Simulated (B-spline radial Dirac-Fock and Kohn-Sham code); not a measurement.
# Magnetic form factor of the 5f shell of Cm¹⁰⁺

System: Cm¹⁰⁺ in the configuration [Xe] 4f14 5d10 5f4 6s2 6p2.

Method: configuration-average Dirac-Fock orbitals. Computed with a radial finite-basis atomic code. ⟨j_K⟩ is the integral of the 5f radial density with the spherical Bessel function j_K(4πsr), s = sin θ/λ.

```csv
s (Å⁻¹),⟨j0⟩,⟨j2⟩,⟨j4⟩,⟨j6⟩
0,1.0000,0.0000,0.0000,0.0000
0.05,0.9788,0.0084,0.0000,0.0000
0.1,0.9179,0.0323,0.0004,0.0000
0.15,0.8242,0.0676,0.0020,0.0000
0.2,0.7079,0.1088,0.0057,0.0002
0.25,0.5806,0.1499,0.0124,0.0006
0.3,0.4531,0.1856,0.0224,0.0017
0.35,0.3344,0.2121,0.0354,0.0036
0.4,0.2307,0.2274,0.0505,0.0066
0.45,0.1454,0.2313,0.0665,0.0110
0.5,0.0794,0.2250,0.0820,0.0166
0.6,-0.0001,0.1897,0.1071,0.0311
0.7,-0.0273,0.1401,0.1197,0.0470
0.8,-0.0247,0.0912,0.1192,0.0612
0.9,-0.0097,0.0512,0.1083,0.0712
1,0.0071,0.0229,0.0914,0.0759
1.1,0.0207,0.0055,0.0723,0.0755
1.2,0.0293,-0.0033,0.0537,0.0712
1.4,0.0332,-0.0047,0.0241,0.0554
1.6,0.0266,0.0025,0.0067,0.0372
```

Radial moments of the shell: ⟨r²⟩ = 1.160, ⟨r⁴⟩ = 2.137, ⟨r⁶⟩ = 5.781 in powers of bohr.
